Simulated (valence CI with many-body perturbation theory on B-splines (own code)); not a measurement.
**Cf¹⁶⁺: E2, M1 decay**

Level of theory: valence CI with perturbative core correlation (CI+MBPT): four valence electrons over a frozen Dirac-Fock core [Xe] 4f14 5d10, radial functions for each j: 8 s, 8 p, 9 d, 9 f, 6 g, 3 h, 2 i, with the one-electron correlation potential Σ1, the two-electron term Σ2, the three-electron term Σ3, Breit, model QED; selected CI, second order for the rest, scaled by the run's own slope (own B-spline code, finite nucleus).

No measured spectrum was set against this ion. As an estimate, terms of the open shell hold to a few per cent of their energy, and close levels can change places; configurations with another count of f electrons can be misplaced by thousands of cm⁻¹. Core correlation moves these levels by up to 22000 cm⁻¹, and in measured spectra 5 to 20 % of such shifts remained as error; rates that hang on mixing are uncertain with them.

Lines 51 to 100 of 119 in falling wavelength, among levels below 33.533 eV, chosen from the decays that carry over 1 % of a level's rate. Wavelengths and rates use the calculated energies, so an error of 2000 cm⁻¹ moves a line at 59.58 nm by 1.2 % and its rate by three times that or more. Electric multipoles are in the length gauge, E1 and E2 with the static RPA response of the core. Weak lines are less certain than strong ones. Lines between different terms over intervals too small for the method are left out, as are lines whose strength nearly cancels.

Levels are named by their leading jj configuration (3d3/2^4 stands for four electrons in 3d with j = 3/2), which in mixed levels can hold well under half, so a name can repeat and another be missing.

| λ vac (nm) | Upper | Lower | Type | A (s⁻¹) | Branch % |
| --- | --- | --- | --- | --- | --- |
| 59.58 | (6s^2 6p1/2 6p3/2) J=1 | (5f5/2^2 6s^2) J=0 | M1 | 6.39e+03 | 5.6 |
| 58.09 | (5f5/2 6s^2 6p3/2) J=3 | (5f5/2 5f7/2 6s^2) J=4 | E2 | 1.12e+03 | 1.0 |
| 58.08 | (5f5/2 6s^2 6p3/2) J=1 | (5f5/2 5f7/2 6s^2) J=1 | E2 | 2.39e+03 | 2.0 |
| 55.89 | (5f5/2 6s^2 6p3/2) J=1 | (5f5/2 5f7/2 6s^2) J=2 | E2 | 1.47e+03 | 1.2 |
| 55.64 | (6s^2 6p1/2 6p3/2) J=2 | (5f5/2^2 6s^2) J=0 | E2 | 1.27e+03 | 2.1 |
| 55.37 | (5f5/2 6s^2 6p3/2) J=2 | (5f5/2 5f7/2 6s^2) J=3 | E2 | 1.18e+03 | 1.3 |
| 55.24 | (5f5/2 6s^2 6p3/2) J=4 | (5f5/2 5f7/2 6s^2) J=6 | E2 | 4.86e+03 | 4.3 |
| 55.21 | (6s^2 6p1/2 6p3/2) J=1 | (5f5/2 5f7/2 6s^2) J=3 | E2 | 1.34e+03 | 1.2 |
| 54.81 | (5f5/2 6s^2 6p3/2) J=4 | (5f5/2 5f7/2 6s^2) J=4 | M1 | 2.37e+03 | 2.1 |
| 54.68 | (5f7/2 6s^2 6p3/2) J=3 | (5f7/2^2 6s^2) J=4 | E2 | 4.07e+03 | 3.6 |
| 54.13 | (5f5/2 6s^2 6p3/2) J=3 | (5f5/2 5f7/2 6s^2) J=5 | E2 | 4.26e+03 | 3.9 |
| 53.10 | (6s^2 6p1/2 6p3/2) J=2 | (5f5/2 5f7/2 6s^2) J=4 | E2 | 1.49e+03 | 2.5 |
| 53.08 | (5f5/2 6s^2 6p3/2) J=3 | (5f7/2 6s^2 6p1/2) J=4 | E2 | 1.98e+03 | 1.8 |
| 52.80 | (5f5/2 6s^2 6p3/2) J=3 | (5f5/2^2 6s^2) J=2 | M1 | 7.88e+03 | 7.2 |
| 52.25 | (5f5/2 6s^2 6p3/2) J=2 | (5f7/2 6s^2 6p1/2) J=3 | E2 | 2.01e+03 | 2.2 |
| 52.25 | (5f5/2 6s^2 6p3/2) J=2 | (5f7/2 6s^2 6p1/2) J=3 | M1 | 1.36e+03 | 1.5 |
| 52.10 | (6s^2 6p1/2 6p3/2) J=1 | (5f7/2 6s^2 6p1/2) J=3 | E2 | 9.30e+03 | 8.2 |
| 52.08 | (5f5/2 6s^2 6p3/2) J=1 | (5f5/2 5f7/2 6s^2) J=3 | E2 | 1.58e+03 | 1.3 |
| 52.05 | (5f5/2 6s^2 6p3/2) J=2 | (5f7/2 6s^2 6p1/2) J=4 | E2 | 4.50e+03 | 5.0 |
| 51.81 | (6s^2 6p1/2 6p3/2) J=2 | (5f5/2 5f7/2 6s^2) J=3 | E2 | 3.67e+03 | 6.1 |
| 51.81 | (6s^2 6p1/2 6p3/2) J=2 | (5f5/2 5f7/2 6s^2) J=3 | M1 | 9.97e+02 | 1.7 |
| 51.78 | (5f5/2 6s^2 6p3/2) J=2 | (5f5/2^2 6s^2) J=2 | M1 | 9.46e+03 | 10.5 |
| 51.28 | (5f5/2 6s^2 6p3/2) J=4 | (5f5/2 5f7/2 6s^2) J=5 | E2 | 1.91e+03 | 1.7 |
| 50.66 | (5f7/2 6s^2 6p3/2) J=3 | (5f5/2 5f7/2 6s^2) J=4 | M1 | 6.73e+03 | 5.9 |
| 50.66 | (5f7/2 6s^2 6p3/2) J=3 | (5f5/2 5f7/2 6s^2) J=4 | E2 | 6.16e+03 | 5.4 |
| 50.60 | (5f7/2 6s^2 6p3/2) J=5 | (5f5/2 5f7/2 6s^2) J=6 | E2 | 5.79e+03 | 5.3 |
| 50.52 | (5f5/2 6s^2 6p3/2) J=4 | (5f7/2 6s^2 6p1/2) J=3 | M1 | 5.18e+03 | 4.5 |
| 50.33 | (5f5/2 6s^2 6p3/2) J=4 | (5f7/2 6s^2 6p1/2) J=4 | M1 | 4.21e+03 | 3.7 |
| 50.33 | (5f5/2 6s^2 6p3/2) J=4 | (5f7/2 6s^2 6p1/2) J=4 | E2 | 2.12e+03 | 1.9 |
| 50.24 | (5f7/2 6s^2 6p3/2) J=5 | (5f5/2 5f7/2 6s^2) J=4 | M1 | 2.82e+04 | 25.6 |
| 50.08 | (5f5/2 6s^2 6p3/2) J=4 | (5f5/2^2 6s^2) J=2 | E2 | 2.73e+03 | 2.4 |
| 49.48 | (5f7/2 6s^2 6p3/2) J=3 | (5f5/2 5f7/2 6s^2) J=3 | M1 | 9.00e+03 | 7.9 |
| 49.06 | (6s^2 6p1/2 6p3/2) J=2 | (5f7/2 6s^2 6p1/2) J=3 | M1 | 7.49e+03 | 12.5 |
| 48.89 | (5f5/2 6s^2 6p3/2) J=1 | (5f5/2^2 6s^2) J=2 | M1 | 1.87e+04 | 15.5 |
| 48.89 | (5f5/2 6s^2 6p3/2) J=1 | (5f5/2^2 6s^2) J=2 | E2 | 5.66e+03 | 4.7 |
| 48.65 | (6s^2 6p1/2 6p3/2) J=2 | (5f5/2^2 6s^2) J=2 | M1 | 4.78e+03 | 8.0 |
| 48.65 | (6s^2 6p1/2 6p3/2) J=2 | (5f5/2^2 6s^2) J=2 | E2 | 1.09e+03 | 1.8 |
| 48.50 | (5f5/2 6s^2 6p3/2) J=3 | (5f5/2 6s^2 6p1/2) J=2 | M1 | 2.52e+04 | 22.9 |
| 48.50 | (5f5/2 6s^2 6p3/2) J=3 | (5f5/2 6s^2 6p1/2) J=2 | E2 | 8.46e+03 | 7.7 |
| 48.27 | (5f5/2 6s^2 6p3/2) J=2 | (6s^2 6p1/2^2) J=0 | E2 | 5.23e+03 | 5.8 |
| 48.17 | (5f5/2 6s^2 6p3/2) J=2 | (5f5/2^2 6s^2) J=4 | E2 | 1.32e+03 | 1.5 |
| 48.14 | (6s^2 6p1/2 6p3/2) J=1 | (6s^2 6p1/2^2) J=0 | M1 | 9.16e+04 | 80.3 |
| 47.64 | (5f5/2 6s^2 6p3/2) J=2 | (5f5/2 6s^2 6p1/2) J=2 | M1 | 3.03e+04 | 33.6 |
| 47.64 | (5f5/2 6s^2 6p3/2) J=2 | (5f5/2 6s^2 6p1/2) J=2 | E2 | 1.20e+03 | 1.3 |
| 47.63 | (5f7/2 6s^2 6p3/2) J=3 | (5f5/2 5f7/2 6s^2) J=5 | E2 | 1.87e+03 | 1.7 |
| 47.52 | (6s^2 6p1/2 6p3/2) J=1 | (5f5/2 6s^2 6p1/2) J=2 | E2 | 1.89e+03 | 1.7 |
| 47.41 | (5f5/2 6s^2 6p3/2) J=3 | (5f5/2 6s^2 6p1/2) J=3 | M1 | 4.45e+04 | 40.5 |
| 47.41 | (5f5/2 6s^2 6p3/2) J=3 | (5f5/2 6s^2 6p1/2) J=3 | E2 | 1.39e+04 | 12.7 |
| 46.97 | (5f7/2 6s^2 6p3/2) J=3 | (5f7/2 6s^2 6p1/2) J=3 | M1 | 5.07e+04 | 44.6 |
| 46.97 | (5f7/2 6s^2 6p3/2) J=3 | (5f7/2 6s^2 6p1/2) J=3 | E2 | 5.06e+03 | 4.5 |

Run time: the run behind this took 7.5 min of wall time on one thread of Intel Xeon at 2.3 GHz. The host was shared, so the time is rough.
